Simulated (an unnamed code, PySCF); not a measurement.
C3H5N2, SMILES c1[nH]c[nH+]c1, charge +1.

Geometry optimised at r2SCAN-D4/def2-SVP. The isomer is the one that the SMILES or the coordinates give; other isomers of the formula were not compared.

Vertical ionisation energy (IE) and electron affinity (EA) in eV. Rows of orbital energies are one-electron estimates. Where ΔSCF, EOM or ADC give a negative EA the extra electron is unbound and the value depends on the basis.

| level | IE | EA |
|---|---|---|
| −ε(HOMO), −ε(LUMO), M06-2X/def2-TZVP (PySCF) | 13.97 | 4.69 |
| −ε(HOMO), −ε(LUMO), PBE/def2-TZVP (PySCF) | 11.81 | 6.76 |
| ΔSCF, CAM-B3LYP/def2-SVPD (unnamed code), final states of multiplicity 2 and 2 | 15.21 | 3.72 |
| ΔSCF, PBE/def2-SVPD (unnamed code), final states of multiplicity 2 and 2 | 15.29 | 3.56 |

### Question
What vertical singlet–triplet gap does ΔSCF give with CAM-B3LYP/def2-SVPD (unnamed code) and with PBE/def2-SVPD (unnamed code)? (An estimate is asked for; the answer gives what the named calculation found.)

### Answer
4.56 and 4.71 eV (triplet above singlet where positive).
